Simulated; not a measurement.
Results of a calculation; reference values are marked as such.
Mean orbital radii <r> (bohr) of the radon ion Rn7+, [Xe] 4f14 5d10 6s1, at several levels of relativity; Dirac values are averaged over j with weights 2j + 1. Spin-unpolarised spherical Kohn-Sham, LDA (Slater exchange, Perdew-Wang correlation), point nucleus unless stated (finite: rms radius 5.6915 fm), a radial shooting solver on a logarithmic mesh with Libxc functionals. A level marked "c x" has the speed of light scaled by that factor.

shell       non-rel.  scalar-rel.  scalar-rel., finite nucleus   Dirac  change of magnitude, last against first (%)
3p            0.1758       0.1660                       0.1660  0.1647                                        -6.29
3d            0.1528       0.1506                       0.1506  0.1506                                        -1.41
4s            0.4006       0.3567                       0.3569  0.3566                                       -10.98
4p            0.4016       0.3819                       0.3819  0.3800                                        -5.39
4d            0.4018       0.3988                       0.3988  0.3990                                        -0.69
4f            0.3990       0.4068                       0.4067  0.4073                                        +2.08
5s            0.8560       0.7661                       0.7665  0.7669                                       -10.41
5p            0.9030       0.8653                       0.8653  0.8621                                        -4.53
5d             1.039        1.047                        1.047   1.048                                        +0.92
6s             1.803        1.641                        1.642   1.643                                        -8.86
6p (empty)     1.957        1.894                        1.894   1.887                                        -3.56
7s (empty)     3.200        2.987                        2.988   2.989                                        -6.61

Timing: 4 timed runs behind this took 0.09 to 0.14 s of wall time each, on one thread (processor not recorded).
